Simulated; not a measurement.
One change: `O=C(Cl)C(F)(F)F` becomes `OC(F)(F)F`.

PBE0-D4/def2-TZVP geometries, multiplicity 1. Each molecule was computed in one conformer, which needn't be the lowest.

```tsv
property	`O=C(Cl)C(F)(F)F`
size of the dipole moment (B3LYP/def2-TZVPP) / D	0.92
HOMO–LUMO gap (B3LYP/def2-TZVPP) / eV	6.74
HOMO–LUMO gap (PBE/def2-TZVPP) / eV	4.55
LUMO energy (PBE/def2-TZVPP) / eV	-3.30
HOMO energy (B3LYP/def2-TZVPP) / eV	-9.25
HOMO energy (ωB97M-V/def2-TZVPP) / eV	-11.80
```

Question: What does the change do to each property? (Best estimate.)

Answer: the program gave:
```
                                        property  `OC(F)(F)F`  shift
size of the dipole moment (B3LYP/def2-TZVPP) / D         1.98   1.06
           HOMO–LUMO gap (B3LYP/def2-TZVPP) / eV        10.54   3.80
             HOMO–LUMO gap (PBE/def2-TZVPP) / eV         8.37   3.82
               LUMO energy (PBE/def2-TZVPP) / eV        -0.20   3.10
             HOMO energy (B3LYP/def2-TZVPP) / eV       -10.28  -1.03
           HOMO energy (ωB97M-V/def2-TZVPP) / eV       -13.09  -1.29
```

With PBE0 the HOMO falls by 1.07 eV and the LUMO rises by 2.94 eV, so the gap widens by about 4.01 eV. PBE moves the HOMO by -0.73 eV and ωB97M-V by -1.29 eV. The zero-point energy changes by 11.1 kJ/mol with -3 modes. Dipoles are sizes alone; their direction can turn.

B3LYP here is the variant with VWN-RPA as its local correlation; programs differ in this.

Positive LUMOs are unbound, so they and the gaps depend on the basis.

Wall times of runs on species here (6 to 7 atoms): PBE0-D4/def2-TZVPP single point (2 runs), 1.6 to 3.7 s each on 2 threads; PBE0-D4/def2-TZVP vibrational analysis (2 runs), 60 to 96 s each on 2 threads, plus one NVIDIA H100 GPU for one of the runs. The processor was AMD EPYC 7R13 (where recorded). Some hosts and some GPUs were shared, so the times are rough. The program was a development build.
